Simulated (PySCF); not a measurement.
Work out the structure from these simulated measurements.

Formula: C4H14PSi; charge +1.

| Quantity | Value |
| --- | --- |
| 13C NMR | chemical shifts (computed TMS as zero) by class: 30.0 (1 C), 29.5 (3 C) ppm [GIAO PBE0/pcSseg-1] |
| UV, first state | lowest singlet excitation: 5.93 eV (209 nm, f = 0.004) [TDDFT PBE0/def2-SVPD] |
| Triplet | lowest triplet excitation (Tamm–Dancoff): 5.61 eV [TDA PBE0/def2-SVPD] |
| UV, strongest line | among the 6 lowest singlet transitions: S3 at 6.74 eV (184 nm, f = 0.069) [TDDFT PBE0/def2-SVPD] |
| 1H NMR | chemical shifts (computed TMS as zero) by class: 5.24 (2 H), 4.40 (3 H), 1.45 (9 H) ppm [GIAO PBE0/pcSseg-1] |
| Polarisability | 95.8 au [PBE0/def2-SVPD] |
| Rotational structure | rotational constants A, B, C: 3.313, 1.296, 1.198 GHz [GFN2-xTB] |

The electronic properties come from PySCF, for the isolated species, density fitting. Levels stand in brackets. Geometry: GFN2-xTB; no solvent, vibrations or thermal averaging. NMR classes are plain means over equivalent atoms (diastereotopic ones count apart unless rotation or inversion swaps them), as if these changed places fast.

Q: Propose a structure and show how it fits.

A: Numbering: `[CH3:1][C:2]([CH3:3])([CH3:4])[SiH2:5][PH3+:6]`. 4 carbons fall into 2 classes; from least to most shielded: sp3 carbon bound to silicon [C2] (30.0 ppm), methyl carbon [C1/C3/C4] (29.5 ppm, 3 C, up to 5.9 ppm apart in this geometry). Hydrogen classes from least to most shielded: 2 H on an SiH2 silicon, Si5 (5.24 ppm), 3 H on a phosphorus bonded to Si and 3 H, P6 (4.40 ppm), 9 H on 3 methyl carbons, C1/C3/C4 (1.45 ppm, a mean of values up to 1.0 ppm apart in this geometry). S1 is mainly HOMO→LUMO (weight 0.98); the largest Löwdin shares of the orbital it empties are 0.28 on the sp3 carbon bound to silicon, 0.20 on the SiH2 silicon, 0.09 on a methyl carbon and 0.08 on a methyl carbon, of the orbital it fills 0.30 on the SiH2 silicon, 0.29 on the phosphorus bonded to Si and 3 H and 0.08 on each of 2 atoms of one kind (P–H hydrogen). The optimised geometry has point group Cs and is an asymmetric top. Structure: `CC(C)(C)[SiH2][PH3+]`. Computed isomers that give other values at the same levels: `CC(C)C[SiH2][PH3+]` (13C chemical shifts (computed TMS as zero) by class: 39.8 (1 C), 26.6 (2 C), 21.0 (1 C) ppm). The assignments are read from this structure; whether some other isomer fits the data as well wasn't checked.

Shape of the structure used: `[CH3:1][C:2]([CH3:3])([CH3:4])[SiH2:5][PH3+:6]`: C1–C2–Si5–P6 -60°.

Wall time of the runs with 20 atoms in the input: TDDFT PBE0/def2-SVPD, 48 s; PBE0/pcSseg-1 NMR shielding (2 runs), 36 to 62 s each. They ran on one thread of Arm Neoverse N1 or Arm Neoverse V1. This isn't a like-for-like benchmark. The hosts were shared, so the times are rough.
